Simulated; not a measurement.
Reaction (formal exchange of groups at a C–Se bond): `C[Se][Ti]([OH])([F])[F]` + `COBF` → `COB(C)F` + `[OH][Ti]([F])([F])[SeH]`

Calculated with an electronic-structure code (gas phase, PBE0-D4/def2-TZVP geometries, no zero-point term in ΔE). CCSD(T)/CBS is the MP2 limit (def2-TZVPP, def2-QZVPP) plus CCSD(T) − MP2 in def2-TZVPP, frozen cores. For Se, Ti outer-core shells are correlated without core-valence functions, which leaves a few kJ/mol of doubt a bond. Scalar relativity is left out up to krypton. One conformer a species, not always the lowest.

```tsv
species	MP2/def2-QZVPP energy (Eh)
`C[Se][Ti]([OH])([F])[F]`	-3564.68001
`COBF`	-240.21838
`COB(C)F`	-279.47032
`[OH][Ti]([F])([F])[SeH]`	-3525.44536
```

(1) Work out ΔE.

Largest T1 diagnostic among the species: 0.023, so the coupled-cluster value is less sure than usual.

## Answers

(1) ΔE = (-279.47032) + (-3525.44536) − (-3564.68001) − (-240.21838) = -0.01729 Eh = -10.8 kcal/mol. CCSD(T)/CBS gives -11.7 kcal/mol.

In def2-TZVPP, CCSD(T) changes the Hartree–Fock value by +1.6 kcal/mol (the triples alone add +0.7 kcal/mol) and MP2 changes it by +2.5 kcal/mol. From PBE to PBE0 (25 % exact exchange), in def2-TZVPP and without D4, ΔE moves by −1.0 kcal/mol.

Wall-clock times of runs on species here: PBE0-D4/def2-TZVP vibrational analysis (2 runs), 1.7 to 2.1 min each. They ran on 2 to 4 threads of Arm Neoverse V1 (where recorded). Some shared hosts; development build.
